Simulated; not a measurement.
One change: `CN1BC1F` becomes `FC1BN1`.

PBE0-D4/def2-TZVP geometries, multiplicity 1.

```
                                          property  `CN1BC1F`
                 LUMO energy (PBE/def2-TZVPP) / eV      -1.08
             HOMO–LUMO gap (B3LYP/def2-TZVPP) / eV       7.22
size of the dipole moment (ωB97M-V/def2-TZVPP) / D       2.63
                LUMO energy (PBE0/def2-TZVPP) / eV      -0.12
               HOMO energy (B3LYP/def2-TZVPP) / eV      -7.58
           HOMO–LUMO gap (ωB97M-V/def2-TZVPP) / eV      11.80
```

(1) What does the change do to each property? (Best estimate.)

Answers

(1) The program gave:
```json
{"property": "LUMO energy (PBE/def2-TZVPP) / eV", "`FC1BN1`": "-1.24", "shift": "-0.16"}
{"property": "HOMO–LUMO gap (B3LYP/def2-TZVPP) / eV", "`FC1BN1`": "7.26", "shift": "0.04"}
{"property": "size of the dipole moment (ωB97M-V/def2-TZVPP) / D", "`FC1BN1`": "2.33", "shift": "-0.30"}
{"property": "LUMO energy (PBE0/def2-TZVPP) / eV", "`FC1BN1`": "-0.24", "shift": "-0.12"}
{"property": "HOMO energy (B3LYP/def2-TZVPP) / eV", "`FC1BN1`": "-7.76", "shift": "-0.18"}
{"property": "HOMO–LUMO gap (ωB97M-V/def2-TZVPP) / eV", "`FC1BN1`": "11.93", "shift": "0.13"}
```

The zero-point energy changes by -74.7 kJ/mol with -9 modes. Dipoles are sizes alone; their direction can turn.

B3LYP here is the variant with VWN-RPA as its local correlation; programs differ in this.

Positive LUMOs are unbound, so they and the gaps depend on the basis.

Wall-clock times of runs on species here (7 to 10 atoms): PBE0-D4/def2-TZVPP single point (2 runs), 1.9 to 9.6 s each; B97M-V/def2-TZVPP single point (2 runs), 7 to 24 s each; wB97M-V/def2-TZVPP single point (2 runs), 7.5 to 32 s each; PBE0-D4/def2-TZVP relaxation (2 runs), 21 to 82 s each; PBE0-D4/def2-TZVP vibrational analysis (2 runs), 60 s to 9.2 min each. They ran on 2 threads of AMD EPYC or Arm Neoverse V1. The hosts were shared with other jobs. The program was a development build.
